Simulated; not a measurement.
Species: Es1.625+. Configuration: [Rn] 5f(up 7, down 3.375) 7s1 (fractional occupations, a model configuration). Calculated with a radial shooting solver on a logarithmic mesh with Libxc functionals: scalar-relativistic Kohn-Sham, PBEsol, spin-polarised, spherical densities, finite nucleus; open shells are filled with parallel spins first (spin-orbit coupling, left out, can overturn this in heavy ions); Fermi nuclear charge, rms radius 5.85 fm (estimated from 0.836 A^(1/3) + 0.57 fm).

X-ray form factor f0, the Fourier transform of the density (f0(0) = 97.375):

sin(theta)/lambda (1/angstrom),f0 (electrons)
0.05,96.258
0.1,93.251
0.15,89.082
0.2,84.390
0.25,79.592
0.3,74.939
0.4,66.592
0.5,59.711
0.6,54.059
0.8,45.272
1,38.719
1.25,32.462
1.5,27.436
2,19.889

Cost: the calculation behind this needed 0.39 s of wall time on one thread (processor not recorded).
